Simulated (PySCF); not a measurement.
CH5AlFNO (SMILES C[O][Al]([NH2])[F]), singlet, at a GFN2-xTB geometry (such geometries of metal compounds can be far from the true shape).

PySCF was given this input:
```python
from pyscf import gto, scf, ci

mol = gto.M(
    atom='''
Al   -0.254968    0.312069    0.343889
F    -1.901797    0.417523    0.392550
O     0.407974   -0.695807   -0.767647
C     1.069980   -1.517006   -1.681673
H     1.078589   -2.547358   -1.317829
H     0.560190   -1.486454   -2.647790
H     2.101272   -1.179683   -1.813867
N     0.710405    1.271304    1.474773
H     0.318202    1.895763    2.160483
H     1.716005    1.272482    1.523299
''',
    basis='def2-svp',
    charge=0,
    spin=0,
    verbose=4,
    max_memory=1800,
)

mf = scf.RHF(mol)
mf.kernel()

myci = ci.CISD(mf, frozen=9)
myci.kernel()
print('E(CISD) = %.10f' % myci.e_tot)
```

Problem. What does this run give for the SCF-reference dipole moment, total energy?

Solution. 
The SCF-reference dipole moment is 2.68 D. The total energy is -511.981799 Ha.

Problem. Roughly what does it cost on one core?

Solution. roughly 16 core-seconds.
